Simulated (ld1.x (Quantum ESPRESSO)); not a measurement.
Pseudopotential generation for rhenium (Re): PAW, Wu–Cohen, scalar-relativistic.

Input for ld1.x (Quantum ESPRESSO) 7.5:

```
&input
   title='Re', zed=75., rel=1, dft='WC', iswitch=3,
   config='[Xe] 4f14 5d5 5f-2 6s2 6p0',
   nld=4, rlderiv=2.75, eminld=-5.0, emaxld=5.0, deld=0.02
 /
 &inputp
   pseudotype=3, lpaw=.true., tm=.true., lloc=-2, rcloc=1.75,
   nlcc=.false.,
   which_augfun='PSQ', rmatch_augfun_nc=.true.,
   file_pseudopw='Re.UPF', file_wfcaegen='ae.wfc', file_wfcncgen='nc.wfc', file_beta='beta', file_chi='chi', file_wfcusgen='us.wfc'
 /
8
6S  1  0   2.00   0.00  2.30  2.45  0.0
6S  1  0   0.00   0.35  2.30  2.45  0.0
5P  2  1   6.00   0.00  1.60  1.95  0.0
6P  3  1   0.00   0.00  1.60  1.95  0.0
5D  3  2   5.00   0.00  2.40  2.55  0.0
5D  3  2   0.00   0.25  2.40  2.55  0.0
5F  4  3  -2.00  -0.05  2.15  2.25  0.0
5F  4  3  -2.00   2.10  2.15  2.25  0.0
 &test
   configts(1)='5p6 5d5 6s2 6p0'
 /
```

Command:

```bash
ld1.x < Re.in > Re.out
```

Output (shortened: banner, matrices, multipoles, cross overlaps and the repeated all-electron block are left out):

```
[... start of the log left out ...]
     s(5D/5D) =  1.000000  <r> =   1.9317  <r2> =    4.5393  r(max) =   1.4298
     s(6S/6S) =  1.000000  <r> =   3.0490  <r2> =   10.6254  r(max) =   2.5728
     s(6P/6P) =  1.000000  <r> =   4.7150  <r2> =   26.3958  r(max) =   3.5609

     ------------------------ End of All-electron run ------------------------

     --------------------- Generating PAW atomic setup --------------------

      Generating local potential from pseudized AE potential:
      Matching radius rcloc =   1.7500
      Enforcing V''(0)=0 (lloc=-2)

      Local pseudo, rcloc= 1.746 Estimated cut-off energy=    10.59 Ry

      Computing core charge for PAW:

       r > 0.89 : true rho core
       r < 0.89 : rho core = a sin(br)/r    a=  29.63  b=   2.93

      Integrated core pseudo-charge :  13.11
      Wfc-us  6S rcutus= 2.478  Estimated cut-off energy=     7.14 Ry
      Wfc-us  6S rcutus= 2.478  Estimated cut-off energy=     8.30 Ry
      Wfc-us  5P rcutus= 1.930  Estimated cut-off energy=    23.06 Ry
      Wfc-us  6P rcutus= 1.930  Estimated cut-off energy=    42.61 Ry
      Wfc-us  5D rcutus= 2.541  Estimated cut-off energy=    18.13 Ry
      Wfc-us  5D rcutus= 2.541  Estimated cut-off energy=    26.14 Ry
      Wfc-us  5F rcutus= 2.242  Estimated cut-off energy=    27.85 Ry
      Wfc-us  5F rcutus= 2.242  Estimated cut-off energy=    30.20 Ry
           3        1276        1275   100.23444443975541

 %%%%%%%%%%%%%%%%%%%%%%%%%%%%%%%%%%%%%%%%%%%%%%%%%%%%%%%%%%%%%%%%%%%%%%%%%%%%%%
     Error in routine compute_chi (1):
     n is too large
 %%%%%%%%%%%%%%%%%%%%%%%%%%%%%%%%%%%%%%%%%%%%%%%%%%%%%%%%%%%%%%%%%%%%%%%%%%%%%%

     stopping ...
```

The run stopped because near the origin the numerical χ = (ε − T − V_loc)φ did not join its small-r series within 0.05 bohr.

The run took about 0.16 s on one core of a shared server CPU.
